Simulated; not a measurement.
All-electron atom: No III in [Hg] 5f14 6p5.75 7p0.25 (fractional occupations, a model configuration). Method: Dirac Kohn-Sham, PBE, spin-unpolarised, spherical densities, finite nucleus; open shells are shared between the two j in proportion to 2j + 1; Fermi nuclear charge, rms radius 5.9 fm (estimated from 0.836 A^(1/3) + 0.57 fm); computed with a radial shooting solver on a logarithmic mesh with Libxc functionals. Some entries of the table are withheld. Estimate them.

orbital       occ.  eigenvalue (hartree)  r(max) (bohr)  <1/r> (bohr^-1)
1s1/2            2                   (1)            (2)            149.4
2s1/2            2             -1069.107        0.04114            38.79
2p1/2            2             -1036.550        0.02831            38.91
2p3/2            4             -798.1907        0.03864            25.71
3s1/2            2             -278.7331         0.1170            13.91
3p1/2            2             -263.3916         0.1074            13.85
3p3/2            4             -207.0094         0.1276            10.34
3d3/2            4             -182.8999        0.09730            10.24
3d5/2            6             -172.2409         0.1025            9.622
4s1/2            2             -75.39597         0.2592            5.964
4p1/2            2             -68.17152         0.2540              (3)
4p3/2            4             -52.73090         0.2920              (4)
4d3/2            4             -41.35456         0.2784            4.491
4d5/2            6             -38.64621         0.2888            4.271
4f5/2            6             -23.65457         0.2400              (5)
4f7/2            8             -22.89335         0.2445              (6)
5s1/2            2             -17.85040         0.5250            2.717
5p1/2            2             -14.81970         0.5344            2.607
5p3/2            4             -10.75685         0.6094            2.142
5d3/2            4              -6.32826         0.6423            1.923
5d5/2            6              -5.73253         0.6656            1.832
6s1/2            2              -2.93971          1.100            1.121
6p1/2      1.91667              -2.03160          1.188           0.9951
6p3/2      3.83333              -1.41642          1.414           0.7926
5f5/2            6              -0.86794         0.7777            1.309
5f7/2            8              -0.78147         0.7950            1.263
7s1/2            0              -0.62139          2.789              (7)
6d3/2            0              -0.53027          1.974           0.5052
6d5/2            0              -0.49829          2.100           0.4737
7p1/2    0.0833333              -0.45443          3.323           0.3326
7p3/2     0.166667              -0.38612          3.917           0.2862

Answer. 
(1) 1s1/2 eigenvalue (hartree): -5493.448
(2) 1s1/2 r(max) (bohr): 0.006636
(3) 4p1/2 <1/r> (bohr^-1): 5.863
(4) 4p3/2 <1/r> (bohr^-1): 4.663
(5) 4f5/2 <1/r> (bohr^-1): 4.038
(6) 4f7/2 <1/r> (bohr^-1): 3.956
(7) 7s1/2 <1/r> (bohr^-1): 0.4012

Timing: the calculation behind this took 0.26 s on one thread (processor not recorded).
